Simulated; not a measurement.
C$_{2}$H$_{4}$N (SMILES C1C[N-]1), charge -1, singlet, at a GFN2-xTB geometry (a gas-phase anion, which may not be bound at this level). Base run: the program with CAM-B3LYP/6-31G*.

Here is a job for the program.
Input:
```yaml
crystal:
  periodic: [false, false, false]
  atoms:
    - {symbol: C, position_ang: [0.00053708, -0.29763305, 0.73739135]}
    - {symbol: N, position_ang: [0.02207973, 0.89812000, -0.00210434]}
    - {symbol: C, position_ang: [-0.01524667, -0.30069722, -0.73598944]}
    - {symbol: H, position_ang: [-0.91663414, -0.64909318, 1.27941084]}
    - {symbol: H, position_ang: [-0.94380325, -0.65436763, -1.25676992]}
    - {symbol: H, position_ang: [0.91065294, -0.69406156, 1.25992935]}
    - {symbol: H, position_ang: [0.88348383, -0.69933602, -1.27625141]}
basis:
  gaussian:
    orbitals: 6-31G*
hamiltonian:
  xc: cam_b3lyp
total_charge: -1
```

The base run was repeated with changes; each row names its change, and settings that it needs were set with it.

```csv
change,E (Eh)
base,-133.18492
functional = PBE-QIDH,-133.03336
functional = B2GP-PLYP,-133.06109
functional = PBE0-DH,-133.08718
functional = wB97M-V,-133.19400
functional = SVWN5,-132.07981
functional = revpbe,-133.22648
functional = BHLYP,-133.16838
functional = B97M-V,-133.25468
functional = b3lyp; dispersion = d4,-133.26826
functional = pbe0,-133.10302
functional = lc_wpbe,-133.17747
functional = r2scan,-133.17882
```

Total energies compare only within one method and basis.

A gas-phase anion may not be bound at this level; its values then depend on the basis.
